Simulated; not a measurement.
Consider the redistribution: `C#C[Si](C)(C)Cl` + `CC[SeH]` → `C[Si](C)(C)Cl` + `C#CC[SeH]`.

Isolated molecules relaxed with PBE0-D4/def2-TZVP; ΔE leaves out vibrations. CBS: MP2 limit from def2 TZ/QZ plus the TZ coupled-cluster correction, frozen cores. Functionals use def2-TZVPP. B3LYP here is the variant with VWN-RPA as its local correlation; programs differ in this. For Se outer-core shells are correlated without core-valence functions, which leaves a few kJ/mol of doubt a bond. Scalar relativity is left out up to krypton. One conformer a species, not always the lowest.

Q: Is it downhill or uphill in electronic energy at CCSD(T)/CBS, and by how much? (Estimate.)

A: Computed: Uphill: ΔE = +25.0 kJ/mol.

Q: What do these levels give: PBE-D4, r2SCAN-D4, PBE0-D4, ωB97X-V, r2SCAN, PBE0, B3LYP, HF/def2-TZVPP, SCS-MP2/def2-TZVPP, CCSD(T)/def2-TZVPP, HF/def2-QZVPP, CCSD/CBS(def2)? (An estimate is asked.)

A: Computed: PBE-D4 14.9, r2SCAN-D4 18.8, PBE0-D4 16.0, ωB97X-V 19.8, r2SCAN 18.8, PBE0 16.2, B3LYP 18.9, HF/def2-TZVPP 26.3, SCS-MP2/def2-TZVPP 26.9, CCSD(T)/def2-TZVPP 24.9, HF/def2-QZVPP 26.3, CCSD/CBS(def2) 24.4 kJ/mol.

Largest T1 diagnostic among the species: 0.011.

Wall times of runs on species here: PBE0-D4/def2-TZVP vibrational analysis (3 runs), 2.3 to 4.7 min each. They ran on 2 to 4 threads of Arm Neoverse V1 (where recorded). Some shared hosts; development build.
